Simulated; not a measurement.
Reactions of H₆SSiSn, SMILES `S[SiH2][SnH3]`.

Computed with an electronic-structure code on PBE0-D4/def2-TZVP structures; ΔE is electronic, products minus reactants. CCSD(T)/CBS adds triple-zeta CCSD(T) − MP2 to the extrapolated MP2 energy (def2 sets, frozen cores). This one scheme is used for every species. def2 core potentials past Kr. For Sn outer-core shells are correlated without core-valence functions, which leaves a few kJ/mol of doubt a bond. One conformer a species, not always the lowest.

(1) Order these by ΔE at CCSD(T)/CBS, lowest first. (Best estimate.)
A. `S[SiH2][SnH3]` + `C[SiH](F)F` → `C[Si](F)(F)[SnH3]` + `[SiH3]S`
B. `S[SiH2][SnH3]` + SiH₄ → `[SiH3][SiH2]S` + `[SnH4]`
C. `S[SiH2][SnH3]` + H₂S → `S[SiH2]S` + `[SnH4]`
D. `S[SiH2][SnH3]` + ethane → `CC[SiH2][SnH3]` + H₂S
E. `S[SiH2][SnH3]` + `OCS` → `OCS[SiH2]S` + `[SnH4]`

Largest T1 diagnostic: 0.013, for `[SnH4]`.

## Answers

(1) E (-46.0 kJ/mol), C (-28.4 kJ/mol), A (+17.7 kJ/mol), B (+30.8 kJ/mol), D (+62.7 kJ/mol).

Wall-clock times of runs on species here: PBE0-D4/def2-TZVP vibrational analysis (10 runs), 2.9 s to 2.7 min each. They ran on 2 threads of various AMD EPYC, Arm Neoverse and Intel Xeon processors (where recorded). Some shared hosts; development build.
